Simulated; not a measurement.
Pa3+, 88 electrons, occupied as [Rn] 5f2.

All-electron calculation, Dirac Kohn-Sham, PBE, spin-unpolarised, spherical densities, point nucleus; open shells fill j = l - 1/2 first. Program: a radial shooting solver on a logarithmic mesh with Libxc functionals.

Energy parts (eV):
part                       energy
total                  -742890.03
kinetic                 906371.45
electron-nucleus      -1912226.09
Hartree                 275714.80
exchange-correlation    -12750.18

Orbitals (lengths in bohr, moments of r in powers of bohr; r(90%) holds 90 % of the orbital's charge):
[
 {"orbital": "1s1/2", "occ.": "2", "eigenvalue (eV)": "-112816.0", "<1/r>": "120.7", "<r>": "0.01386", "r(90%)": "0.0256", "<r^4>": "2.070e-07"},
 {"orbital": "2s1/2", "occ.": "2", "eigenvalue (eV)": "-20998.51", "<1/r>": "30.41", "<r>": "0.05744", "r(90%)": "0.0908", "<r^4>": "0.00002827"},
 {"orbital": "2p1/2", "occ.": "2", "eigenvalue (eV)": "-20236.28", "<1/r>": "30.30", "<r>": "0.04660", "r(90%)": "0.0788", "<r^4>": "0.00001625"},
 {"orbital": "2p3/2", "occ.": "4", "eigenvalue (eV)": "-16608.67", "<1/r>": "22.50", "<r>": "0.05670", "r(90%)": "0.0922", "<r^4>": "0.00003017"},
 {"orbital": "3s1/2", "occ.": "2", "eigenvalue (eV)": "-5296.019", "<1/r>": "11.07", "<r>": "0.1495", "r(90%)": "0.221", "<r^4>": "0.001007"},
 {"orbital": "3p1/2", "occ.": "2", "eigenvalue (eV)": "-4950.912", "<1/r>": "10.96", "<r>": "0.1406", "r(90%)": "0.213", "<r^4>": "0.0008569"},
 {"orbital": "3p3/2", "occ.": "4", "eigenvalue (eV)": "-4117.486", "<1/r>": "8.902", "<r>": "0.1588", "r(90%)": "0.238", "<r^4>": "0.001346"},
 {"orbital": "3d3/2", "occ.": "4", "eigenvalue (eV)": "-3571.104", "<1/r>": "8.805", "<r>": "0.1370", "r(90%)": "0.213", "<r^4>": "0.0008547"},
 {"orbital": "3d5/2", "occ.": "6", "eigenvalue (eV)": "-3401.141", "<1/r>": "8.386", "<r>": "0.1424", "r(90%)": "0.220", "<r^4>": "0.0009731"},
 {"orbital": "4s1/2", "occ.": "2", "eigenvalue (eV)": "-1355.416", "<1/r>": "4.739", "<r>": "0.3256", "r(90%)": "0.466", "<r^4>": "0.02059"},
 {"orbital": "4p1/2", "occ.": "2", "eigenvalue (eV)": "-1200.686", "<1/r>": "4.624", "<r>": "0.3242", "r(90%)": "0.470", "<r^4>": "0.02107"},
 {"orbital": "4p3/2", "occ.": "4", "eigenvalue (eV)": "-984.6581", "<1/r>": "3.916", "<r>": "0.3605", "r(90%)": "0.521", "<r^4>": "0.03182"},
 {"orbital": "4d3/2", "occ.": "4", "eigenvalue (eV)": "-738.2426", "<1/r>": "3.735", "<r>": "0.3579", "r(90%)": "0.531", "<r^4>": "0.03371"},
 {"orbital": "4d5/2", "occ.": "6", "eigenvalue (eV)": "-698.4189", "<1/r>": "3.588", "<r>": "0.3688", "r(90%)": "0.546", "<r^4>": "0.03781"},
 {"orbital": "4f5/2", "occ.": "6", "eigenvalue (eV)": "-374.9200", "<1/r>": "3.315", "<r>": "0.3597", "r(90%)": "0.559", "<r^4>": "0.04149"},
 {"orbital": "4f7/2", "occ.": "8", "eigenvalue (eV)": "-364.6553", "<1/r>": "3.260", "<r>": "0.3651", "r(90%)": "0.567", "<r^4>": "0.04389"},
 {"orbital": "5s1/2", "occ.": "2", "eigenvalue (eV)": "-315.2307", "<1/r>": "2.090", "<r>": "0.6827", "r(90%)": "0.964", "<r^4>": "0.3813"},
 {"orbital": "5p1/2", "occ.": "2", "eigenvalue (eV)": "-255.8648", "<1/r>": "1.976", "<r>": "0.7118", "r(90%)": "1.01", "<r^4>": "0.4630"},
 {"orbital": "5p3/2", "occ.": "4", "eigenvalue (eV)": "-205.6368", "<1/r>": "1.716", "<r>": "0.7910", "r(90%)": "1.13", "<r^4>": "0.7066"},
 {"orbital": "5d3/2", "occ.": "4", "eigenvalue (eV)": "-119.0483", "<1/r>": "1.491", "<r>": "0.8917", "r(90%)": "1.30", "<r^4>": "1.239"},
 {"orbital": "5d5/2", "occ.": "6", "eigenvalue (eV)": "-111.6496", "<1/r>": "1.436", "<r>": "0.9202", "r(90%)": "1.34", "<r^4>": "1.407"},
 {"orbital": "5f5/2", "occ.": "2", "eigenvalue (eV)": "-24.3885", "<1/r>": "0.8966", "<r>": "1.479", "r(90%)": "2.38", "<r^4>": "14.22"},
 {"orbital": "5f7/2", "occ.": "0", "eigenvalue (eV)": "-23.6400", "<1/r>": "0.8752", "<r>": "1.514", "r(90%)": "2.44", "<r^4>": "15.71"},
 {"orbital": "6s1/2", "occ.": "2", "eigenvalue (eV)": "-67.4713", "<1/r>": "0.8819", "<r>": "1.506", "r(90%)": "2.13", "<r^4>": "9.106"},
 {"orbital": "6p1/2", "occ.": "2", "eigenvalue (eV)": "-50.3961", "<1/r>": "0.7829", "<r>": "1.677", "r(90%)": "2.40", "<r^4>": "14.43"},
 {"orbital": "6p3/2", "occ.": "4", "eigenvalue (eV)": "-41.9693", "<1/r>": "0.6815", "<r>": "1.887", "r(90%)": "2.70", "<r^4>": "23.11"},
 {"orbital": "6d3/2", "occ.": "0", "eigenvalue (eV)": "-22.2796", "<1/r>": "0.4934", "<r>": "2.562", "r(90%)": "3.75", "<r^4>": "83.84"},
 {"orbital": "6d5/2", "occ.": "0", "eigenvalue (eV)": "-21.5094", "<1/r>": "0.4768", "<r>": "2.644", "r(90%)": "3.87", "<r^4>": "94.56"},
 {"orbital": "7s1/2", "occ.": "0", "eigenvalue (eV)": "-21.3564", "<1/r>": "0.3815", "<r>": "3.348", "r(90%)": "4.69", "<r^4>": "213.0"},
 {"orbital": "7p1/2", "occ.": "0", "eigenvalue (eV)": "-16.9495", "<1/r>": "0.3335", "<r>": "3.820", "r(90%)": "5.37", "<r^4>": "363.6"},
 {"orbital": "7p3/2", "occ.": "0", "eigenvalue (eV)": "-15.2590", "<1/r>": "0.3044", "<r>": "4.173", "r(90%)": "5.85", "<r^4>": "515.3"}
]

The highest occupied level is 5f5/2 at -24.389 eV. The density falls to 0.001 e/bohr^3 at r = 3.65 bohr.

Timing: the run behind this needed 0.22 s of wall time on one thread (processor not recorded).
